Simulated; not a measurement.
Reactions of CBClFN (`N#CB(F)Cl`).

Computed with an electronic-structure code on PBE0-D4/def2-TZVP structures; ΔE is electronic, products minus reactants. CBS: MP2 limit from def2 TZ/QZ plus the TZ coupled-cluster correction, frozen cores. Small cases extrapolate CCSD(T) itself. DFT in def2-TZVPP. Open shells (•) are unrestricted, without spin–orbit coupling. Spin–orbit coupling would lower the free atoms: a little for B, C, Cl, F. One conformer a species, not always the lowest.

| reaction | PBE-D4 (kJ/mol) | CCSD(T)/CBS(def2) (kJ/mol) |
| --- | --- | --- |
| `N#CB(F)Cl` → B• + C• + Cl• + F• + N• | 2494 | 2356 |
| `N#CB(F)Cl` + HCl → `FB(Cl)Cl` + `C#N` | -45 | -48 |
| `N#CB(F)Cl` + `CC(C)N` → `CC(C)NB(F)Cl` + `C#N` | -92 | -101 |
| `N#CB(F)Cl` + H₂ → `N#CBF` + HCl | 74 | 63 |
| `N#CB(F)Cl` + H₂ → `N#CBCl` + H–F | 115 | 108 |
| `N#CB(F)Cl` + H–F → `N#CB(F)F` + HCl | -54 | -60 |
| `N#CB(F)Cl` + HCl → `N#CB(Cl)Cl` + H–F | 47 | 51 |
| `N#CB(F)Cl` + `N=C=O` → `O=C=NB(F)Cl` + `C#N` | -63 | -70 |
| `N#CB(F)Cl` + H–F → `FB(F)Cl` + `C#N` | -100 | -106 |
| `N#CB(F)Cl` + CH₃SH → `CSB(F)Cl` + `C#N` | -44 | -45 |

Largest T1 diagnostic: 0.018, for `N=C=O`.

Extrapolated directly: `N#CB(F)Cl` → B• + C• + Cl• + F• + N•; `N#CB(F)Cl` + HCl → `FB(Cl)Cl` + `C#N`; `N#CB(F)Cl` + H₂ → `N#CBF` + HCl; `N#CB(F)Cl` + HCl → `N#CB(Cl)Cl` + H–F.

Wall-clock times of runs on species here: PBE0-D4/def2-TZVP vibrational analysis (16 runs), 0.15 s to 3.5 min each. They ran on 2 to 4 threads of various AMD EPYC, Arm Neoverse and Intel Xeon processors (where recorded). Some shared hosts; development build.
